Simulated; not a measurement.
A nudged elastic band was laid between two geometries of CH₅ClFGa (9 atoms, charge 0, multiplicity 1).

The calculation used RKS PBE-D4/def2-SVP.

| Quantity | Value |
| --- | --- |
| movable images | 5 |
| climbing image | yes |
| spring | 5.0 eV/Å² |
| optimiser | quadratic models (default) |
| start path | through a guess of the saddle point |
| force threshold | 0.05 eV/Å |
| iteration limit | 60 |
| end points | relaxed |

First end point:

```xyz
9
Properties=species:S:1:pos:R:3
Ga 0.029 -0.026 -0.053
Cl -0.171 0.173 2.220
H 1.515 0.223 -0.489
C -1.723 0.015 -0.931
H -2.360 -0.801 -0.536
H -2.218 0.982 -0.711
H -1.631 -0.097 -2.029
F 0.173 -2.112 0.672
H 0.070 -1.669 1.546
```

Last end point:

```xyz
9
Properties=species:S:1:pos:R:3
Ga 0.009 0.002 -0.013
Cl -0.215 0.046 2.265
H 1.478 0.361 -0.428
C -1.729 0.022 -0.917
H -2.461 -0.580 -0.345
H -2.103 1.065 -0.974
H -1.648 -0.376 -1.948
F 0.242 -2.117 0.575
H 0.111 -1.735 1.474
```

Which bonds break or form, and what moves?

No bond is made or broken.

What energy profile does the band end with?

It converged. The highest image is number 0 of 0 to 6, 0.000 eV above the first end and 0.002 eV above the last; the last end lies 0.002 eV below the first. The highest image is an end point: on this band no image between the ends rises above it.

```tsv
image	path coordinate (Å)	energy (eV)
0	0.00	0.000
1	0.05	0.000
2	0.15	-0.001
3	0.26	-0.001
4	0.37	-0.002
5	0.48	-0.002
6	0.59	-0.002
```

Run time: 100 s on 2 threads of Intel(R) Xeon(R) 6975P-C (Granite Rapids), with other jobs on the host, peak memory 0.17 GiB.
